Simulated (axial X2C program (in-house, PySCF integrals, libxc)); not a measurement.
**NhH: cheaper levels and CCSD(T), two-component**

All values were computed with an in-house relativistic program for diatomic molecules. Two-component (2c) means X2C with spin–orbit coupling and atomic mean-field two-electron Coulomb and Gaunt terms. Basis: Nh dyall-cv3z [14s16p11d8f1g], H dyall-v3z [6s2p1d] (cores contracted in-house); Gaussian nuclei, density fitting, unrestricted open shells. Masses: Nh 286 u (mass number), H 1.008 u.

State: Ω = 0 (closed shell); fragments Nh + H.

```csv
level,Re (Å),ωe (cm⁻¹),De (eV)
PBE0,1.763,1508.5,1.48
HF,1.709,1685.2,0.459
MP2,1.759,1501.7,1.29
CCSD,1.773,1437.5,1.42
BP86,1.813,1370.7,1.74
```

Correlated methods: 14 electrons correlated (number of frozen shells: Nh 6 s, 5 p, 3 d, 2 f; H none), 182 virtual spin orbitals or spinors in MP2, 90 natural virtuals in coupled cluster.

CCSD(T), same Hamiltonian and basis:

Re = 1.785 Å, ωe = 1391.1 cm⁻¹, De = 1.47 eV; T1 = 0.012 (Lee–Taylor normalisation).

(1) Give the differences from CCSD(T) in the columns below.

Occupations by symmetry block were frozen at the best pattern of an incomplete PBE0 search. The closed shell is kept restricted, so the energy runs too high when the bond is stretched far. Dissociation energies refer to the lowest single-determinant-based atoms at the same level and basis. Coupled cluster ran in a truncated set of natural virtual spinors; the MP2 energy of the rest was added. (T) has no such correction and the atoms are truncated less, which lowers De at CCSD(T) by a hundredth of an eV or more. Without a current term, density functionals place determinants with orbital angular momentum somewhat too high.

Answers

(1) 

| level | ΔRe (Å) | Δωe (cm⁻¹) | ΔDe (eV) |
| --- | --- | --- | --- |
| PBE0 | -0.022 | 117 | 0.01 |
| HF | -0.076 | 294 | -1.01 |
| MP2 | -0.026 | 111 | -0.18 |
| CCSD | -0.012 | 46 | -0.05 |
| BP86 | 0.028 | -20 | 0.27 |

Time and hardware: 5 timed runs behind this (inputs of 2 atoms) took 3.1 to 65 s of wall time each (median 5.1 s), on one thread of Intel Xeon at 2.3 GHz. The hosts were shared with other jobs.
